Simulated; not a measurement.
Results of a calculation; reference values are marked as such.
The francium ion Fr+ inside a hard spherical wall (all orbitals vanish at R), configuration held at [Rn] and not refilled when levels cross. Level of theory: scalar-relativistic Kohn-Sham, PBE, spin-polarised, spherical densities, finite nucleus; Fermi nuclear charge, rms radius 5.6951 fm (a radial shooting solver on a logarithmic mesh with Libxc functionals). Eigenvalues in eV for spin up, with the zero of energy where the potential of the charges vanishes at infinity; a dash marks a level that is unbound or too diffuse for the functional's potential to be trusted. A positive occupied level is held by the wall or, in an anion where self-interaction has pushed it up, behind a barrier. The pressure on the wall is -dE/dV.

R (bohr) = free: E (hartree) -24248.2525; kinetic (hartree) 27892.149; e(5p) -148.87; e(5d) -62.935; e(6s) -33.698; e(6p) -17.418; e(7s, empty) -5.938; e(6d, empty) -; pressure (GPa) 0
R (bohr) = 12: E (hartree) -24248.2525; kinetic (hartree) 27892.149; e(5p) -148.87; e(5d) -62.935; e(6s) -33.698; e(6p) -17.418; e(7s, empty) -5.930; e(6d, empty) -4.052; pressure (GPa) < 0.0001
R (bohr) = 10: E (hartree) -24248.2525; kinetic (hartree) 27892.149; e(5p) -148.87; e(5d) -62.935; e(6s) -33.698; e(6p) -17.418; e(7s, empty) -5.880; e(6d, empty) -4.007; pressure (GPa) 0.000109
R (bohr) = 8: E (hartree) -24248.2523; kinetic (hartree) 27892.151; e(5p) -148.86; e(5d) -62.927; e(6s) -33.691; e(6p) -17.411; e(7s, empty) -5.546; e(6d, empty) -3.786; pressure (GPa) 0.0104
R (bohr) = 5: E (hartree) -24248.2022; kinetic (hartree) 27892.574; e(5p) -147.74; e(5d) -61.838; e(6s) -32.801; e(6p) -16.472; e(7s, empty) 0.876; e(6d, empty) -0.417; pressure (GPa) 8.86
R (bohr) = 4: E (hartree) -24247.9218; kinetic (hartree) 27894.354; e(5p) -144.44; e(5d) -58.664; e(6s) -30.222; e(6p) -13.371; e(7s, empty) 13.628; e(6d, empty) 6.053; pressure (GPa) 91.3
R (bohr) = 3.5: E (hartree) -24247.3945; kinetic (hartree) 27897.200; e(5p) -140.44; e(5d) -54.885; e(6s) -26.923; e(6p) -9.066; e(7s, empty) 28.787; e(6d, empty) 13.793; pressure (GPa) 316
R (bohr) = 3: E (hartree) -24245.9585; kinetic (hartree) 27904.068; e(5p) -133.11; e(5d) -48.055; e(6s) -20.028; e(6p) 0.266; e(7s, empty) 58.330; e(6d, empty) 29.168; pressure (GPa) 1200
R (bohr) = 2.5: E (hartree) -24241.7157; kinetic (hartree) 27922.405; e(5p) -119.11; e(5d) -35.019; e(6s) -3.558; e(6p) 22.493; e(7s, empty) 120.33; e(6d, empty) 62.510; pressure (GPa) 5360

Timing: 9 timed runs behind this took 0.27 to 0.3 s of wall time each (median 0.28 s), on one thread (processor not recorded).
